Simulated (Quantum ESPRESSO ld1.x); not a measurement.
Results of a calculation; reference values are marked as such.
Species: Cm XXI. Configuration: [Xe] 4f14 5d6 6s2 (not the ground configuration). Level of theory: Dirac Kohn-Sham, BLYP, spin-unpolarised, spherical densities, point nucleus; open shells fill j = l - 1/2 first (ld1.x of Quantum ESPRESSO 7.5).

Spin-orbit splittings of the eigenvalues, e(l+1/2) - e(l-1/2), with zeta = 2 splitting/(2l+1) and mean radii in bohr:

shell  occ.  splitting (eV)  zeta (eV)  <r> j=l-1/2  <r> j=l+1/2
2p        6            4746       3164      0.04253      0.05333
3p        6            1107      737.9       0.1291       0.1485
3d       10           218.8      87.51       0.1277       0.1333
4p        6           296.7      197.8       0.2953       0.3325
4d       10           53.91      21.57       0.3270       0.3378
4f       14           14.70      4.201       0.3216       0.3267
5p        6           81.31      54.21       0.6136       0.6793
5d        6           13.69      5.476       0.7220       0.7406

Time and hardware: the calculation behind this took 0.72 s of wall time on one thread (processor not recorded).
